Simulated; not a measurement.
Values are calculated unless marked as measured or tabulated.
Problem. The mean radii <r> (bohr) of the occupied orbitals of an atom or ion are listed with their occupations. Level of theory: scalar-relativistic Kohn-Sham, PBE, spin-polarised, spherical densities, finite nucleus; Fermi nuclear charge, rms radius of each element as measured or else 0.836 A^(1/3) + 0.57 fm (a radial shooting solver on a logarithmic mesh with Libxc functionals).

orbital  occ.      <r>
1s up       1  0.01457
1s down     1  0.01457
2s up       1  0.06121
2s down     1  0.06121
2p up       3  0.05640
2p down     3  0.05640
3s up       1   0.1579
3s down     1   0.1579
3p up       3   0.1611
3p down     3   0.1611
3d up       5   0.1463
3d down     5   0.1463
4s up       1   0.3439
4s down     1   0.3439
4p up       3   0.3687
4p down     3   0.3687
4d up       5   0.3842
4d down     5   0.3842
4f up       7   0.3877
4f down     7   0.3877
5s up       1   0.7318
5s down     1   0.7318
5p up       3   0.8255
5p down     3   0.8255
5d up       5   0.9956
5d down     5   0.9955
6s up       1    1.675
6s down     1    1.672
6p up       3    2.089
6p down     3    2.076
7s up       1    4.279

Name the element and its charge. Open shells, if any, are filled with parallel spins first.

Solution. Z = 88, radium, charge +1: Ra+ in [Rn] 7s1. The 1s radius gives Z: for a bare nucleus <r> = (2 gamma + 1)/(2Z) with gamma = sqrt(1 - (Z/c)^2), 0.01439 bohr for Z = 88, and screening makes it slightly larger (0.01457 here). The occupations add up to 87, and the charge is Z minus that.

Run time: the calculation behind this took 0.32 s of wall time on one thread (processor not recorded).
